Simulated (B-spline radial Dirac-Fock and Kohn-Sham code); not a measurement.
## Binding energies of Fm¹⁵⁺ at several levels of theory

System: the Fm¹⁵⁺ ion, [Xe] 4f14 5d10 5f5 6s2.

The density-functional columns are spherical, spin-unpolarised Dirac-Kohn-Sham results without Breit or QED terms: −ε is minus the orbital energy of the initial state and ΔSCF the difference of two total energies. The reference in the last column comes from relaxed Dirac-Fock hole states (ΔSCF) with Breit and QED corrections and a finite nucleus. All numbers are from a radial atomic solver, in eV; a selection of levels is shown. The Kohn-Sham columns are given as differences from the reference. For the 1s level of heavy atoms much of the gap between ΔSCF and the reference is the Breit and QED part, -991.3 eV here; for other levels the error of the functional can be larger.

| level | LDA −ε − DF | LDA ΔSCF − DF | Dirac-Fock |
| --- | --- | --- | --- |
| K (1s) | +101.3 | +998.4 | 142229.3 |
| L1 (2s) | -191.7 | -10.8 | 27894.2 |
| L2 (2p1/2) | -99.6 | +139.0 | 26950.5 |
| L3 (2p3/2) | -165.2 | +10.3 | 21176.0 |
| M1 (3s) | -134.0 | -74.4 | 7524.9 |
| M2 (3p1/2) | -104.5 | -39.8 | 7094.9 |
| M3 (3p3/2) | -109.1 | -54.7 | 5724.7 |
| M4 (3d3/2) | -83.3 | -18.5 | 5064.4 |
| M5 (3d5/2) | -87.4 | -25.8 | 4804.1 |
| N1 (4s) | -83.4 | -53.9 | 2265.1 |
| N2 (4p1/2) | -70.9 | -41.1 | 2065.4 |
| N3 (4p3/2) | -69.3 | -42.3 | 1689.5 |
| N4 (4d3/2) | -53.6 | -26.3 | 1377.0 |
| N5 (4d5/2) | -53.4 | -26.8 | 1310.2 |
| N6 (4f5/2) | -31.1 | -3.0 | 896.7 |
| N7 (4f7/2) | -31.7 | -3.9 | 878.7 |
| O1 (5s) | -35.5 | -18.2 | 754.0 |
| O2 (5p1/2) | -28.4 | -11.4 | 668.5 |
| O3 (5p3/2) | -29.8 | -14.3 | 569.6 |
| O4 (5d3/2) | -17.5 | -2.7 | 440.4 |
| O5 (5d5/2) | -17.7 | -3.3 | 424.9 |
| O6,7 (5f) | -10.0 | +2.8 | 279.4 |
| P1 (6s) | -3.5 | +6.9 | 311.4 |

Values without a named source are computed, but for edge energies of neutral atoms, which are taken from tables.
